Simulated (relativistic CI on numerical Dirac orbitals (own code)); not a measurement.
**Rn⁸²⁺: computed level list**

Computed by Dirac-Coulomb-Breit CI, KLI orbitals optimised for each configuration, QED by a radiative potential, unscaled Slater integrals (own radial code, finite nucleus).

Configuration list (outside the closed core 1s2): 2s², 2s2p, 2p², 2p3s, 2p3p, 2s3s, 2s3p, 2s3d, 2s4s, 2s4p, 2s4d, 2s4f, 3s², 3s3p, 3p². Levels of other configurations are missing.

```
No.  Configuration  Term  J   E (eV)    %  Landé g  Lifetime (s)
  1            2s²    ¹S  0      0.0   98                       
  2           2s2p   ³P°  0    229.6  100                       
  3           2s2p   ³P°  1    268.4   69    1.272      1.20e-10
  4            2p²    ³P  0    633.3   67               8.95e-12
  5           2s2p   ³P°  2   3208.0  100    1.445      8.63e-12
  6           2s2p   ¹P°  1   3319.3   69    1.111      1.78e-14
  7            2p²    ³P  1   3556.8  100    1.455      2.35e-14
  8            2p²    ¹D  2   3574.3   66    1.114      2.48e-14
  9            2p²    ³P  2   6553.0   66    1.279      1.22e-14
 10            2p²    ¹S  0   6636.9   68               1.12e-14
 11           2s3s    ³S  1  15694.9  100    1.950      1.40e-15
 12           2s3s    ¹S  0  15740.0   99               1.75e-15
 13           2s3p   ³P°  1  15798.3   66    1.283      1.01e-15
 14           2s3p   ³P°  0  15799.7  100               1.20e-13
 15           2p3s   ³P°  0  15974.1  100               1.90e-15
 16           2p3s   ³P°  1  15977.1   66    1.285      1.60e-15
 17           2p3p    ³D  1  16035.5   74    0.614      6.29e-16
 18           2p3p    ³P  0  16107.5   67               6.35e-16
 19           2s3p   ³P°  2  16681.8  100    1.466      6.32e-14
 20           2s3p   ¹P°  1  16690.6   67    1.155      8.55e-16
 21           2s3d    ³D  1  16720.6  100    0.490      2.85e-16
 22           2s3d    ³D  2  16726.2   66    1.074      2.68e-16
 23           2p3p    ³D  2  16940.4   39    1.109      7.95e-16
 24           2s3d    ³D  3  16946.7  100    1.304      3.19e-16
 25           2p3p    ³P  1  16948.6   49    1.488      1.20e-15
 26           2s3d    ¹D  2  16975.2   49    1.068      3.80e-16
 27           2p3s   ³P°  2  18985.7  100    1.455      2.19e-15
 28           2p3s   ¹P°  1  18997.8   67    1.109      1.24e-15
 29           2p3p    ³P  1  19076.1   51    1.439      6.57e-16
 30           2p3p    ³D  2  19076.7   49    1.123      6.54e-16
 31           2p3p    ³D  3  19939.8  100    1.297      1.12e-15
 32           2p3p    ¹P  1  19941.2   55    1.304      1.10e-15
 33           2p3p    ³P  2  19979.5   66    1.293      1.07e-15
 34           2p3p    ¹S  0  20014.7   67               1.08e-15
 35           2s4s    ³S  1  21026.7  100    1.957      2.27e-15
 36           2s4s    ¹S  0  21043.1  100               2.22e-15
 37           2s4p   ³P°  1  21067.1   67    1.291      1.55e-15
 38           2s4p   ³P°  0  21067.3  100               4.21e-15
 39           2s4p   ³P°  2  21434.9  100    1.473      8.05e-15
 40           2s4p   ¹P°  1  21437.7   67    1.168      1.43e-15
 41           2s4d    ³D  1  21450.3  100    0.501      6.30e-16
 42           2s4d    ³D  2  21452.5   64    1.080      6.29e-16
 43           2s4d    ³D  3  21546.9  100    1.312      7.38e-16
 44           2s4d    ¹D  2  21553.9   64    1.058      7.32e-16
 45           2s4f   ³F°  3  21556.5   59    1.027      1.41e-15
 46           2s4f   ³F°  2  21557.1  100    0.664      1.41e-15
 47           2s4f   ³F°  4  21602.3  100    1.231      1.48e-15
 48           2s4f   ¹F°  3  21604.1   59    1.031      1.48e-15
```

Energies count from the lowest computed level; ° marks odd parity; lifetimes are radiative, by E1, M1, E2, M2 decay to levels of this space only; some are left blank where a channel outside the calculation adds to the decay or the decay crosses a small, uncertain gap.

The mean weight of the leading LS term, summed over parents, in these 48 levels is 79 %, and that of the leading jj configuration (from the same eigenvectors) 99 %, so jj coupling describes them better and the LS labels are nominal.

At this charge energies of transitions that change n are usually good to better than 1 %, and those within a shell (Δn = 0) to a few per cent.

LS names give the leading component of a level, which can be under half, so a name can repeat, a term be missing and a line seem to break the LS rules.

Time and hardware: the run behind this took 0.83 s (wall time) on one thread (processor not recorded).
